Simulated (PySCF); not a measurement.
Predicted microwave data (PBE0/pcSseg-1 in PySCF (dipole) on a GFN2-xTB geometry, gas phase) for one isomer of C7H11OP:

| Property | Result |
| --- | --- |
| Rotational constants | A = 3164, B = 780.1, C = 746.2 MHz |
| Dipole components | \|μa\| = 0.34 D, \|μb\| = 1.16 D, \|μc\| = 0.44 D |
| Inertial defect | -130.31 u·Å² |
| κ | -0.97 |

Question: Which candidate fits, each taken in the one conformer that was computed?
A. `[CH2:1]=[CH:2][CH2:3][P@@:4]([CH3:5])(=[O:6])[C:7]#[C:8][CH3:9]` with C1–C2–C3–P4 116°, C2–C3–P4–C5 -68°
B. `[CH:1]#[C:2][CH2:3][P:4]1[CH2:5][CH2:6][O:7][CH2:8][CH2:9]1` with C2–C3–P4–C5 -74°, C3–P4–C5–C6 -156°, P4–C5–C6–O7 65°, C5–C6–O7–C8 -66°, C6–O7–C8–C9 66°
C. `[CH3:1][CH:2]([CH3:3])[PH:4][c:5]1[cH:6][cH:7][o:8][cH:9]1` with C1–C2–P4–C5 -174°, C2–P4–C5–C6 -78°
D. `[CH3:1][CH2:2][CH2:3][PH:4][c:5]1[cH:6][cH:7][cH:8][o:9]1` with C1–C2–C3–P4 63°, C2–C3–P4–C5 167°, C3–P4–C5–C6 -108°

Answer: C. It is CC(C)Pc1ccoc1, a near-prolate asymmetric top, point group C1. The candidates at the same level (rigid rotor, commonest isotopes):

```csv
SMILES,A (MHz),B (MHz),C (MHz),μa (D),μb (D),μc (D),Δ (u·Å²),point group,rotor
C=CC[P@@](C)(=O)C#CC,2583,690.9,651.2,1.79,3.17,2.67,-151.04,C1,near-prolate asymmetric top
C#CCP1CCOCC1,3242,822.6,709.4,0.07,0.44,0.40,-57.85,C1,near-prolate asymmetric top
CC(C)Pc1ccoc1,3164,780.1,746.2,0.34,1.16,0.44,-130.31,C1,near-prolate asymmetric top
CCCPc1ccco1,4173,644.5,624.2,0.15,0.30,1.47,-95.53,C1,near-prolate asymmetric top
```

`C#CCP1CCOCC1` has B 5 % too high; `CCCPc1ccco1` has A 32 % too high; `C=CC[P@@](C)(=O)C#CC` has A 18 % too low. No structure here is proved a minimum.

Run times: 4 timed runs behind this (PBE0/pcSseg-1 NMR shielding; inputs of 20 atoms) needed 38 s to 1.9 min of wall time each, on one thread of Arm Neoverse N1 (where recorded). Some hosts were shared with other jobs.
